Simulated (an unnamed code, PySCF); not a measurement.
Al(Me)2(OH) anion (C2H7AlO), SMILES [CH3][Al]([CH3])[OH] (connectivity only; charge and spin as stated), charge -1, multiplicity 2. Atoms are numbered in the order given.

```xyz
11

Al     0.1906    -0.2055    -0.1864
C     -1.5945    -1.1177    -0.0362
H     -1.5236    -2.1808     0.2532
H     -2.1890    -1.0712    -0.9667
H     -2.1903    -0.6119     0.7523
C     -0.0478     1.7205    -0.7479
H      0.8966     2.2924    -0.7903
H     -0.7039     2.2379    -0.0159
H     -0.5280     1.8229    -1.7388
O      0.9569    -0.3246     1.4420
H      1.8717    -0.0343     1.4871
```
Charge -1, spin multiplicity 2.

The structure is a stationary point at r2SCAN-D4/def2-SVPD. The multiplicity is an assumed one; no other spin state was optimised. The isomer is the one that the SMILES or the coordinates give; other isomers of the formula were not compared. One conformer was computed; it need not be the lowest.

Two levels are set side by side: PBE-D3(BJ)/def2-SVPD (unnamed code) and r2SCAN-D4/def2-SVPD (unnamed code). Each level has its own optimised geometry; the coordinates shown are those of the second. Frequencies come from the Hessian of PySCF at each geometry. Differences are taken from unrounded values.

```csv
quantity,r2SCAN-D4,PBE-D3(BJ),PBE-D3(BJ) minus r2SCAN-D4
mean bond length (Å),1.344,1.352,0.008
bond Al1–C2 (Å),2.010,2.019,0.008
bond Al1–C6 (Å),2.020,2.028,0.008
bond Al1–O10 (Å),1.804,1.819,0.016
bond C2–H3 (Å),1.104,1.111,0.006
bond C2–H4 (Å),1.105,1.112,0.007
bond C2–H5 (Å),1.110,1.117,0.007
bond C6–H7 (Å),1.105,1.111,0.006
bond C6–H8 (Å),1.111,1.118,0.007
bond C6–H9 (Å),1.106,1.113,0.007
bond O10–H11 (Å),0.961,0.970,0.009
highest harmonic wavenumber (cm⁻¹),3899,3782,-116
mean harmonic wavenumber (cm⁻¹),1321,1290,-31
zero-point energy (kcal/mol),51.00,49.80,-1.20
```
